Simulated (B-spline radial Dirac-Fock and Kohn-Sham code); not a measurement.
## How the levels of nobelium move as electrons are removed

Calculated with a radial atomic solver, using multi-electron Dirac-Fock with separately optimised hole states, Breit and Lamb-shift corrections added in first order. Each ion is free and in its tabulated ground configuration. Correlation energy is missing from these numbers.

Reference: No⁵⁹⁺, [Kr] 4d7, with L2 31596.7 eV, L3 25187.2 eV, M2 10495.5 eV, M3 8929.6 eV, M5 7984.4 eV. Shifts from it, in eV (a dash: the subshell is empty, belongs to an open shell averaged over j, or its hole state is left out as unreliable):

```
  ion      configuration      L2      L3      M2      M3      M5
No⁶⁰⁺           [Kr] 4d6  +120.0  +118.6  +107.9  +105.0  +106.7
No⁶¹⁺           [Kr] 4d5       ?       ?       ?       ?       ?
No⁶²⁺           [Kr] 4d4  +363.5  +359.3  +326.5  +317.4  +322.7
No⁶³⁺           [Kr] 4d3  +487.1  +481.3  +437.1  +425.0  +432.1
No⁶⁴⁺           [Kr] 4d2  +611.8  +604.5  +548.7  +533.3  +542.4
No⁶⁵⁺           [Kr] 4d1  +737.8  +728.9  +661.2  +642.5  +653.5
No⁶⁶⁺  [Ar] 3d10 4s2 4p6  +864.9  +854.4  +774.5  +752.6  +765.6
No⁶⁷⁺  [Ar] 3d10 4s2 4p5  +995.0       –  +886.8       –  +878.0
```

Problem. Give the missing shifts for No⁶¹⁺.

Solution. L2 +241.2, L3 +238.4, M2 +216.7, M3 +210.8, M5 +214.3 (eV).
